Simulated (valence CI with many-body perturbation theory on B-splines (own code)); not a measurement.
**E1 line list for Sg24+**

Calculated by relativistic CI+MBPT: four valence electrons over a frozen Dirac-Fock core [Xe] 4f14 5d10, radial functions for each j: 7 s, 7 p, 7 d, 7 f, 4 g, 2 h, with the one-electron correlation potential Σ1, the two-electron term Σ2, the three-electron term Σ3, Breit, model QED; selected CI, second order for the rest, scaled by the run's own slope (own B-spline code, finite nucleus).

No measured levels were compared; by estimate terms of the open shell hold to a few per cent of their energy, and close levels can change places; configurations with another count of f electrons can be misplaced by thousands of cm⁻¹. The start configuration was taken from a lighter ion of the sequence.

Lines 151 to 200 of 536 in falling wavelength, among levels below 323590 cm⁻¹, chosen from the strongest by gf and those to the six lowest levels. Wavelengths and rates use the calculated energies, so an error of 2000 cm⁻¹ moves a line at 1077 Å by 2.2 % and its rate by three times that or more. Electric multipoles are in the length gauge, E1 and E2 with the static RPA response of the core. Weak lines are less certain than strong ones. Lines between different terms over intervals too small for the method are left out, as are lines whose strength nearly cancels. Where a level lies close to another of its J and parity, the split of strength between their lines is uncertain. The highest levels of a list are the least certain.

Levels are named by their leading jj configuration (3d3/2^4 stands for four electrons in 3d with j = 3/2), which in mixed levels can hold well under half, so a name can repeat and another be missing. Letters in brackets count levels of one name in rising energy.

| λ vac (Å) | Upper | Lower | A (s⁻¹) | log gf | Branch % |
| --- | --- | --- | --- | --- | --- |
| 1077 | (5f5/2^2 5f7/2 6s) J=4 [d] | (5f5/2 5f7/2 6s^2) J=5 | 7.49e+04 | -3.93 | 24.3 |
| 1075 | (5f5/2^2 5f7/2^2) J=4 [c] | (5f5/2 5f7/2^2 6s) J=4 [a] | 1.48e+05 | -3.64 | 14.5 |
| 1073 | (5f5/2 5f7/2^3) J=5 [a] | (5f5/2 5f7/2^2 6s) J=5 [d] | 9.15e+04 | -3.76 | 8.8 |
| 1071 | (5f5/2^2 5f7/2 6s) J=4 [a] | (5f5/2^2 6s^2) J=4 | 2.64e+04 | -4.39 | 68.9 |
| 1070 | (5f5/2 5f7/2^3) J=3 [d] | (5f7/2^3 6s) J=2 [b] | 2.20e+05 | -3.58 | 5.7 |
| 1070 | (5f5/2^2 5f7/2 6s) J=1 [a] | (5f5/2^2 6s^2) J=2 | 1.32e+05 | -4.17 | 84.8 |
| 1067 | (5f5/2^2 5f7/2^2) J=4 [f] | (5f5/2^2 5f7/2 6s) J=3 [e] | 1.70e+05 | -3.58 | 3.2 |
| 1067 | (5f7/2^3 6s) J=3 [a] | (5f7/2^2 6s^2) J=2 | 2.70e+05 | -3.49 | 22.4 |
| 1062 | (5f5/2 5f7/2^2 6s) J=2 [b] | (5f5/2 5f7/2 6s^2) J=2 | 2.43e+05 | -3.69 | 44.9 |
| 1059 | (5f7/2^4) J=5 | (5f7/2^3 6s) J=5 [b] | 3.10e+05 | -3.24 | 8.9 |
| 1059 | (5f5/2^2 5f7/2^2) J=7 [b] | (5f5/2 5f7/2^2 6s) J=6 [a] | 4.37e+04 | -3.96 | 14.0 |
| 1056 | (5f5/2 5f7/2^3) J=9 | (5f5/2 5f7/2^2 6s) J=9 | 3.85e+04 | -3.91 | 26.1 |
| 1055 | (5f5/2 5f7/2^3) J=4 [a] | (5f5/2 5f7/2^2 6s) J=4 [d] | 1.30e+05 | -3.71 | 11.3 |
| 1055 | (5f5/2 5f7/2^2 6s) J=3 [d] | (5f7/2^2 6s^2) J=4 | 1.06e+05 | -3.91 | 8.3 |
| 1052 | (5f5/2^2 5f7/2^2) J=3 [f] | (5f5/2 5f7/2^2 6s) J=2 [b] | 8.93e+04 | -3.98 | 6.6 |
| 1052 | (5f5/2^2 5f7/2 6s) J=2 [b] | (5f5/2^2 6s^2) J=2 | 1.69e+05 | -3.85 | 96.5 |
| 1049 | (5f5/2^2 5f7/2^2) J=6 [e] | (5f5/2 5f7/2^2 6s) J=7 [c] | 8.46e+04 | -3.74 | 7.3 |
| 1047 | (5f5/2 5f7/2^3) J=3 [a] | (5f5/2^2 5f7/2 6s) J=3 [e] | 1.26e+05 | -3.84 | 11.9 |
| 1047 | (5f5/2 5f7/2^3) J=6 [a] | (5f5/2 5f7/2^2 6s) J=5 [d] | 1.36e+05 | -3.54 | 11.4 |
| 1044 | (5f5/2 5f7/2^3) J=4 [c] | (5f7/2^3 6s) J=5 [a] | 1.09e+05 | -3.80 | 6.0 |
| 1042 | (5f5/2^2 5f7/2^2) J=5 [d] | (5f5/2 5f7/2^2 6s) J=6 [b] | 1.16e+05 | -3.68 | 8.1 |
| 1038 | (5f5/2^2 5f7/2^2) J=4 [e] | (5f5/2 5f7/2^2 6s) J=3 [a] | 1.35e+05 | -3.71 | 8.6 |
| 1035 | (5f7/2^3 6s) J=7 | (5f7/2^2 6s^2) J=6 | 5.28e+04 | -3.90 | 42.6 |
| 1034 | (5f5/2^2 5f7/2^2) J=6 [f] | (5f7/2^3 6s) J=6 | 1.11e+05 | -3.63 | 2.8 |
| 1033 | (5f5/2^2 5f7/2^2) J=4 [g] | (5f5/2 5f7/2^2 6s) J=3 [e] | 1.49e+05 | -3.67 | 3.0 |
| 1028 | (5f7/2^4) J=2 | (5f7/2^3 6s) J=3 [a] | 1.74e+05 | -3.86 | 3.2 |
| 1028 | (5f5/2 5f7/2^3) J=2 [a] | (5f5/2 5f7/2^2 6s) J=2 [b] | 1.45e+05 | -3.94 | 12.0 |
| 1027 | (5f5/2 5f7/2^3) J=3 [b] | (5f5/2 5f7/2^2 6s) J=4 [e] | 8.98e+04 | -4.00 | 4.3 |
| 1027 | (5f5/2 5f7/2^3) J=5 [b] | (5f5/2 5f7/2^2 6s) J=4 [e] | 8.76e+04 | -3.82 | 3.2 |
| 1024 | (5f5/2 5f7/2^3) J=8 [b] | (5f7/2^3 6s) J=7 | 3.03e+05 | -3.09 | 23.6 |
| 1023 | (5f5/2^2 5f7/2^2) J=4 [d] | (5f5/2 5f7/2^2 6s) J=5 [a] | 1.04e+05 | -3.83 | 6.0 |
| 1023 | (5f5/2 5f7/2^2 6s) J=5 [a] | (5f5/2 5f7/2 6s^2) J=5 | 5.09e+04 | -4.06 | 67.1 |
| 1015 | (5f5/2^2 5f7/2^2) J=8 [c] | (5f5/2 5f7/2^2 6s) J=7 [b] | 4.99e+05 | -2.88 | 28.0 |
| 1015 | (5f5/2^2 5f7/2 6s) J=5 [b] | (5f5/2^2 6s^2) J=4 | 1.06e+04 | -4.75 | 40.8 |
| 1014 | (5f5/2^2 5f7/2^2) J=4 [h] | (5f7/2^3 6s) J=3 [a] | 7.92e+04 | -3.96 | 1.2 |
| 1012 | (5f5/2 5f7/2^2 6s) J=7 [c] | (5f5/2 5f7/2 6s^2) J=6 | 3.04e+05 | -3.16 | 82.8 |
| 1007 | (5f5/2 5f7/2^3) J=3 [d] | (5f7/2^3 6s) J=3 [a] | 1.53e+05 | -3.79 | 4.0 |
| 1000 | (5f7/2^4) J=2 | (5f7/2^3 6s) J=1 | 4.18e+05 | -3.50 | 7.6 |
| 997.0 | (5f5/2^2 5f7/2^2) J=3 [f] | (5f5/2 5f7/2^2 6s) J=3 [b] | 1.77e+05 | -3.73 | 13.0 |
| 994.1 | (5f7/2^4) J=8 | (5f7/2^3 6s) J=7 | 3.19e+05 | -3.10 | 31.9 |
| 993.3 | (5f7/2^4) J=5 | (5f7/2^3 6s) J=4 [a] | 1.18e+05 | -3.72 | 3.4 |
| 993.1 | (5f5/2 5f7/2^3) J=7 [b] | (5f5/2 5f7/2^2 6s) J=6 [d] | 1.26e+05 | -3.55 | 15.2 |
| 990.2 | (5f5/2^2 5f7/2^2) J=7 [c] | (5f5/2 5f7/2^2 6s) J=7 [b] | 7.36e+04 | -3.79 | 4.2 |
| 982.6 | (5f5/2^2 5f7/2^2) J=5 [f] | (5f5/2 5f7/2^2 6s) J=6 [c] | 2.51e+05 | -3.40 | 8.5 |
| 981.3 | (5f5/2^2 5f7/2^2) J=1 [b] | (5f5/2 5f7/2^2 6s) J=2 [c] | 3.52e+05 | -3.82 | 5.8 |
| 979.5 | (5f5/2^2 5f7/2^2) J=6 [e] | (5f5/2 5f7/2^2 6s) J=6 [c] | 7.30e+04 | -3.86 | 6.3 |
| 979.3 | (5f5/2^2 5f7/2^2) J=3 [a] | (5f5/2^2 5f7/2 6s) J=3 [b] | 1.41e+05 | -3.85 | 20.4 |
| 976.7 | (5f5/2^2 5f7/2^2) J=8 [b] | (5f5/2^2 5f7/2 6s) J=7 [b] | 1.14e+05 | -3.56 | 57.6 |
| 975.4 | (5f5/2 5f7/2^3) J=5 [c] | (5f7/2^3 6s) J=5 [a] | 7.63e+04 | -3.92 | 2.4 |
| 974.0 | (5f5/2^2 5f7/2 6s) J=3 [c] | (5f5/2^2 6s^2) J=2 | 5.86e+04 | -4.23 | 62.4 |

Time and hardware: the run behind this needed 4.5 min of wall time on one thread of Intel Xeon at 2.3 GHz. The host was shared, so the time is rough.
